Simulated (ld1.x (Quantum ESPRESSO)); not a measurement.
**Pseudopotential generation for Sb: ultrasoft, PBE, fully relativistic.**

Sb, ultrasoft, made with ld1.x (Quantum ESPRESSO) 7.5 (PBE, fully relativistic). Core [Kr] 4d10, reference 5s2 5p3. Waves: 5s (bound): rcut 1.45, rcutus 2.00 bohr; 5s channel at 3.65 Ry: rcut 1.45, rcutus 2.00 bohr; 5p (bound): rcut 1.60, rcutus 2.00 bohr; 5p channel at 0.2 Ry: rcut 1.60, rcutus 2.00 bohr; 5d channel at 0.05 Ry: rcut 1.50, rcutus 1.95 bohr; 5d channel at 2.7 Ry: rcut 1.50, rcutus 1.95 bohr. Local part: all-electron potential smoothed inside 1.75 bohr (lloc = -1). Core correction: Bessel-smoothed model core, default radius (core density twice the valence density). Augmentation charge: PSQ, radius 1.65 bohr.

Open shells are filled in proportion to 2j + 1 (rel_dist='average').

All-electron outer shells of the reference configuration (PBE, scalar-relativistic, ld1.x):

| shell | level (eV) | outermost node (bohr) | outermost maximum (bohr) |
| --- | --- | --- | --- |
| 4p | -101.79 | 0.39 | 0.76 |
| 4d | -33.51 | 0.38 | 0.84 |
| 5s | -12.83 | 0.95 | 1.90 |
| 5p | -4.83 | 1.04 | 2.35 |

Is a potential produced?

No. ld1.x (Quantum ESPRESSO) 7.5 stopped with "chargeps: negative rho": the spherical valence density built from the smooth waves and the augmentation charge turned negative at some radius.

Run time: the run behind this lasted 0.71 s of wall time on one thread (processor not recorded).
